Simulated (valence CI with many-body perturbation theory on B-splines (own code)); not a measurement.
The numbers below are computed, except where a source is named.
## Bk⁴⁸⁺: what each term of the Hamiltonian does

Method: valence CI with perturbative core correlation (CI+MBPT): three valence electrons over a frozen Dirac-Fock core [Kr] 4d10, radial functions for each j: 8 s, 8 p, 9 d, 9 f, 6 g, 3 h, 2 i, with the one-electron correlation potential Σ1 (screened to all orders), the two-electron term Σ2, the three-electron term Σ3, Breit, model QED; selected single and double excitations, second order for the rest, scaled by the run's own slope (own B-spline code, finite nucleus).

The last digits are not significant, and no measured levels were compared; by estimate large intervals hold to a few tenths of a per cent, small ones and those within an open d or f shell to about a per cent. Core correlation moves these levels by up to 7200 cm⁻¹, and in measured spectra 5 to 20 % of such shifts remained as error; rates that hang on mixing are uncertain with them. Only levels of the ground parity were solved; by the run's estimate the other parity begins above the list, which can be wrong where configurations are misplaced.

Each rung adds one term. CI alone is the Dirac-Coulomb CI over the frozen core; QED comes last and gives the full result, which names the levels. Energies are above (4f5/2^3) J=9/2 on the same rung, in cm⁻¹.

Levels are named by their leading jj configuration (3d3/2^4 stands for four electrons in 3d with j = 3/2), which in mixed levels can hold well under half, so a name can repeat and another be missing. Letters in brackets count levels of one name in rising energy.

| Level | CI alone | + Σ1 | + Σ2 | + Σ3 | + Breit | Full |
| --- | --- | --- | --- | --- | --- | --- |
| (4f5/2^3) J=3/2 | 64504 | 64600 | 59976 | 60598 | 63306 | 63314 |
| (4f5/2^3) J=5/2 | 105493 | 105685 | 100612 | 100899 | 103681 | 103714 |
| (4f5/2^2 4f7/2) J=11/2 [a] | 146102 | 147361 | 149266 | 149401 | 143913 | 144487 |
| (4f5/2^2 4f7/2) J=9/2 [a] | 180703 | 181983 | 182472 | 182254 | 177620 | 178183 |
| (4f5/2^2 4f7/2) J=13/2 | 204709 | 206121 | 206665 | 206815 | 198550 | 199165 |
| (4f5/2^2 4f7/2) J=5/2 [a] | 204136 | 205473 | 203481 | 203672 | 201135 | 201712 |
| (4f5/2^2 4f7/2) J=3/2 [a] | 204937 | 206278 | 204311 | 205451 | 203419 | 203997 |
| (4f5/2^2 4f7/2) J=7/2 [a] | 208228 | 209573 | 208762 | 208508 | 204530 | 205109 |
| (4f5/2^2 4f7/2) J=15/2 | 238496 | 239944 | 238740 | 238912 | 228924 | 229536 |
| (4f5/2^2 4f7/2) J=7/2 [b] | 236590 | 238014 | 234813 | 235040 | 232493 | 233095 |
| (4f5/2^2 4f7/2) J=1/2 | 257010 | 258427 | 253387 | 254566 | 252356 | 252937 |
| (4f5/2^2 4f7/2) J=5/2 [b] | 257654 | 259041 | 253758 | 254466 | 253007 | 253574 |
| (4f5/2^2 4f7/2) J=3/2 [b] | 258459 | 259863 | 254599 | 255473 | 253520 | 254097 |
| (4f5/2^2 4f7/2) J=11/2 [b] | 263036 | 264483 | 260523 | 261406 | 255041 | 255637 |
| (4f5/2^2 4f7/2) J=9/2 [b] | 283692 | 285290 | 280376 | 280628 | 275155 | 275810 |
| (4f5/2 4f7/2^2) J=13/2 [a] | 321644 | 324130 | 326799 | 326924 | 315971 | 317086 |
| (4f5/2 4f7/2^2) J=9/2 [a] | 353466 | 356037 | 357120 | 356869 | 347709 | 348848 |
| (4f5/2 4f7/2^2) J=7/2 [a] | 359361 | 361838 | 360843 | 360995 | 354125 | 355188 |
| (4f5/2 4f7/2^2) J=15/2 | 364906 | 367540 | 368584 | 368860 | 355175 | 356340 |
| (4f5/2 4f7/2^2) J=11/2 [a] | 364866 | 367455 | 368925 | 368443 | 358004 | 359144 |
| (4f5/2 4f7/2^2) J=3/2 [a] | 371318 | 373927 | 373652 | 374722 | 367955 | 369099 |
| (4f5/2^2 4f7/2) J=7/2 [c] | 378246 | 380280 | 374344 | 374441 | 369709 | 370554 |
| (4f5/2 4f7/2^2) J=5/2 [a] | 391790 | 394450 | 393990 | 394499 | 386755 | 387913 |
| (4f5/2 4f7/2^2) J=9/2 [b] | 398251 | 400854 | 398059 | 398454 | 390451 | 391579 |
| (4f5/2 4f7/2^2) J=1/2 | 408495 | 411169 | 408641 | 410181 | 403336 | 404491 |
| (4f5/2 4f7/2^2) J=11/2 [b] | 412801 | 415528 | 414071 | 414471 | 403334 | 404514 |
| (4f5/2 4f7/2^2) J=13/2 [b] | 420454 | 423140 | 421744 | 422852 | 410258 | 411413 |
| (4f5/2 4f7/2^2) J=17/2 | 432777 | 435489 | 433351 | 433744 | 417950 | 419111 |
| (4f5/2 4f7/2^2) J=3/2 [b] | 429311 | 432032 | 427483 | 428370 | 421507 | 422670 |
| (4f5/2 4f7/2^2) J=5/2 [b] | 440960 | 443669 | 439946 | 440048 | 433859 | 435008 |
| (4f5/2 4f7/2^2) J=7/2 [b] | 471089 | 473594 | 465015 | 465495 | 459972 | 461001 |

Task: How does the ionisation energy move along the ladder, and which term matters most?

Result: CI alone 2514.2, + Σ1 2518.2, + Σ2 2525.7, + Σ3 2525.7, + Breit 2524.8, + QED 2525.0 eV. The largest step is Σ2, 7.5 eV. NIST lists 2490 ± 120 eV (theoretical).

Cost: the run behind this needed 89 s of wall time on one thread of Intel Xeon at 2.3 GHz. The host was shared with other jobs.
